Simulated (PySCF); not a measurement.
Intended: H₂B (SMILES [BH2]), doublet, geometry from GFN2-xTB, BLYP/def2-SV(P) (PySCF).

The PySCF input:
```python
from pyscf import gto, scf, dft

mol = gto.Mole()
mol.atom = '''
    B     0.00271313    0.14407631    0.00733080
    H    -1.04992817   -0.34152947    0.00097932
    H     1.03636254   -0.37885211   -0.03763330
'''
mol.basis = 'def2-sv(p)'
mol.spin = 1
mol.verbose = 4
mol.build()

mf = dft.UKS(mol)
mf0 = mf
mf = mf0.density_fit(auxbasis='def2-universal-jkfit')
mf0.xc = 'blyp'
mf.kernel()
```

What the program printed (banner, timings and long lists left out):

```
PySCF version 2.14.0

[INPUT] verbose = 4
[INPUT] num. atoms = 3
[INPUT] num. electrons = 7
[INPUT] charge = 0
[INPUT] spin (= nelec alpha-beta = 2S) = 1
[INPUT] symmetry False subgroup None
[INPUT] Mole.unit = angstrom
[INPUT] Symbol           X                Y                Z      unit          X                Y                Z       unit  Magmom
[INPUT]  1 B      0.002713130000   0.144076310000   0.007330800000 AA    0.005127072640   0.272264766938   0.013853204274 Bohr   0.0
[INPUT]  2 H     -1.049928170000  -0.341529470000   0.000979320000 AA   -1.984076691766  -0.645397161768   0.001850646588 Bohr   0.0
[INPUT]  3 H      1.036362540000  -0.378852110000  -0.037633300000 AA    1.958441366359  -0.715926729614  -0.071116630164 Bohr   0.0

nuclear repulsion = 4.8183060271039
number of shells = 10
number of NR pGTOs = 32
number of NR cGTOs = 18
basis = def2-sv(p)
ecp = {}

******** <class 'pyscf.df.df_jk.DFUKS'> ********
method = DFUKS
initial guess = minao
damping factor = 0
level_shift factor = 0
DIIS = <class 'pyscf.scf.diis.CDIIS'>
diis_start_cycle = 1
diis_space = 8
diis_damp = 0
SCF conv_tol = 1e-09
SCF conv_tol_grad = None
SCF max_cycles = 50
direct_scf = False
number electrons alpha = 4  beta = 3
XC library pyscf.dft.libxc version 7.1.2
    S. Lehtola, C. Steigemann, M. J. T. Oliveira, and M. A. L. Marques,  SoftwareX 7, 1–5 (2018)
XC functionals = LDA,VWN
    P. A. M. Dirac,  Math. Proc. Cambridge Philos. Soc. 26, 376 (1930)
    F. Bloch,  Z. Phys. 57, 545 (1929)
    S. H. Vosko, L. Wilk, and M. Nusair,  Can. J. Phys. 58, 1200 (1980)
radial grids:
    Treutler-Ahlrichs [JCP 102, 346 (1995); DOI:10.1063/1.469408] (M4) radial grids

becke partition: Becke, JCP 88, 2547 (1988); DOI:10.1063/1.454033
pruning grids: <function nwchem_prune>
grids dens level: 3
symmetrized grids: False
atomic radii adjust function: <function treutler_atomic_radii_adjust>
small_rho_cutoff = 0
Set gradient conv threshold to 3.16228e-05
tot grids = 33664
init E= -25.455442527816

cycle= 1 E= -25.5679833609085  delta_E= -0.113  |g|= 0.059  |ddm|= 1.09
cycle= 2 E= -25.5709302610041  delta_E= -0.00295  |g|= 0.0225  |ddm|= 0.139
cycle= 3 E= -25.5714317564774  delta_E= -0.000501  |g|= 0.00632  |ddm|= 0.0529
cycle= 4 E= -25.5714642870664  delta_E= -3.25e-05  |g|= 0.00129  |ddm|= 0.0119
cycle= 5 E= -25.5714656530122  delta_E= -1.37e-06  |g|= 0.000255  |ddm|= 0.00254
cycle= 6 E= -25.5714657180491  delta_E= -6.5e-08  |g|= 3.37e-05  |ddm|= 0.000528
cycle= 7 E= -25.5714657192651  delta_E= -1.22e-09  |g|= 1.81e-06  |ddm|= 7.96e-05
cycle= 8 E= -25.5714657192691  delta_E= -4.06e-12  |g|= 1.88e-07  |ddm|= 4.66e-06
Extra cycle  E= -25.5714657192692  delta_E= -2.84e-14  |g|= 5.2e-08  |ddm|= 4.86e-07
converged SCF energy = -25.5714657192692  <S^2> = 0.75106636  2S+1 = 2.0010661
```

**Question.** Why isn't this the intended calculation, and what should change?

**Answer.** xc was set on the first object after density_fit() had made a second one. The run ends without an error, but with the wrong result: -25.57147 Eh against -25.88093 Eh for the correct input (194.2 kcal/mol). Signs: functional in use LDA,VWN in place of blyp. Mend: set xc ahead of density_fit().
```diff
 mf = dft.UKS(mol)
-mf0 = mf
-mf = mf0.density_fit(auxbasis='def2-universal-jkfit')
-mf0.xc = 'blyp'
+mf.xc = 'blyp'
 mf.kernel()
```
